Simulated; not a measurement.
`FCO[SiH2]Cl` + H₂ → `FCO[SiH3]` + HCl at 400 K and 1 bar (hydrogenolysis of the Si–Cl bond).

Isolated molecules relaxed with PBE0-D4/def2-TZVP; ΔE leaves out vibrations. CCSD(T)/CBS is the MP2 limit (def2-TZVPP, def2-QZVPP) plus CCSD(T) − MP2 in def2-TZVPP, frozen cores. This one scheme is used for every species. Each species was taken in one conformer, which may not be the lowest.

| species | CCSD(T)/CBS energy (Eh) | H − E (kJ/mol) | S (J/(mol·K)) |
| --- | --- | --- | --- |
| `FCO[SiH2]Cl` | -964.36339 | 174.1 | 376.4 |
| H₂ | -1.17544 | 38.0 | 139.0 |
| `FCO[SiH3]` | -505.12324 | 185.5 | 342.5 |
| HCl | -460.38127 | 29.6 | 195.4 |

H − E and S are ideal-gas, rigid-rotor, harmonic terms from PBE0-D4/def2-TZVP, for one conformer and one mirror image of each species. For small species the MP2-based limit differs from directly extrapolated CCSD(T) by up to some mEh (0.8 for H₂); such offsets cancel only in part. 1 Eh = 2625.50 kJ/mol, R = 8.31446 J/(mol·K).

Task: By hand: ΔE, ΔH, ΔS and ΔG.

Result: ΔE = (-505.12324) + (-460.38127) − (-964.36339) − (-1.17544) = 0.03432 Eh = 90.1 kJ/mol. Δ(H − E) = 185.5 + 29.6 − 174.1 − 38.0 = 3.0, so ΔH = 93.1 kJ/mol. ΔS = 342.5 + 195.4 − 376.4 − 139.0 = 22.5 J/(mol·K). ΔG = 93.1 − 400 × (22.5)/1000 = 84.1 kJ/mol.

Task: By hand: the equilibrium constant, and the temperature at which ΔG would vanish if ΔH and ΔS stayed fixed.

Result: log₁₀ K = −ΔG/(RT ln 10) = -11.0. ΔG = 0 at ΔH/ΔS = 4138 K, far beyond where these terms or the molecules hold.

ΔH outweighs TΔS. A doubt of 5 kJ/mol in ΔE shifts log₁₀ K by 0.7 here. Other conformers and mirror images would add mixing entropy, several J/(mol·K) or more a flexible species. Modes under 60 cm⁻¹, often nearly free rotors, make the harmonic entropy too high. These are equilibria of isolated gas molecules and say nothing of rates. Largest T1 diagnostic: 0.012 (customary marks: 0.02 for closed shells, 0.045 for open ones).

Wall-clock times of runs on species here (2 to 9 atoms): CCSD(T)/def2-QZVPP single point (2 runs), 0.15 to 0.95 s each on 2 threads; MP2/def2-QZVPP single point (2 runs), 16 to 22 s each on 2 to 4 threads; PBE0-D4/def2-TZVP relaxation (4 runs), 0.15 to 45 s each on 2 to 4 threads; PBE0-D4/def2-TZVP vibrational analysis (4 runs), 0.15 s to 2 min each on 2 to 4 threads. The processor was Arm Neoverse V1 (where recorded). Some hosts were shared, so the times are rough. The program was a development build.
